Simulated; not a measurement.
Reactions of CH$_{10}$BNSi$_{2}$ (`CBN([SiH3])[SiH3]`).

Program: an electronic-structure code. Geometries: PBE0-D4/def2-TZVP. ΔE: electronic, gas phase. CCSD(T)/CBS is the MP2 limit (def2-TZVPP, def2-QZVPP) plus CCSD(T) − MP2 in def2-TZVPP, frozen cores. This one scheme is used for every species. def2 core potentials past Kr. For In outer-core shells are correlated without core-valence functions, which leaves a few kJ/mol of doubt a bond. One conformer a species, not always the lowest.

Order these by ΔE at CCSD(T)/CBS, lowest first. (An estimate is asked.)
A. `CBN([SiH3])[SiH3]` + `BF` → `CBBF` + `[SiH3]N[SiH3]`
B. `CBN([SiH3])[SiH3]` + H₂S → `CBS` + `[SiH3]N[SiH3]`
C. `CBN([SiH3])[SiH3]` + NH₃ → `CBN` + `[SiH3]N[SiH3]`
D. `CBN([SiH3])[SiH3]` + H–F → `FBN([SiH3])[SiH3]` + CH₄
E. `CBN([SiH3])[SiH3]` + `[OH][In]([OH])[SH]` → `[OH][In]([SH])[O][SiH3]` + `CBN[SiH3]`
F. `CBN([SiH3])[SiH3]` → `CB(N)[SiH2][SiH3]`
G. `CBN([SiH3])[SiH3]` + `F[CH2][AlH2]` → `F[CH]([AlH2])[SiH3]` + `CBN[SiH3]`
H. `CBN([SiH3])[SiH3]` → `B[SiH2][SiH](C)N`

D (-147.2 kJ/mol), E (-67.6 kJ/mol), C (-19.3 kJ/mol), B (+22.1 kJ/mol), G (+45.6 kJ/mol), F (+84.9 kJ/mol), A (+146.0 kJ/mol), H (+195.8 kJ/mol).

Largest T1 diagnostic: 0.016, for `[OH][In]([OH])[SH]`.

Wall times of runs on species here: PBE0-D4/def2-TZVP vibrational analysis (16 runs), 1.2 s to 3.5 min each. They ran on 2 to 4 threads of various AMD EPYC, Arm Neoverse and Intel Xeon processors (where recorded), plus one NVIDIA H100 GPU for one of the runs. Some shared hosts and GPUs; development build.
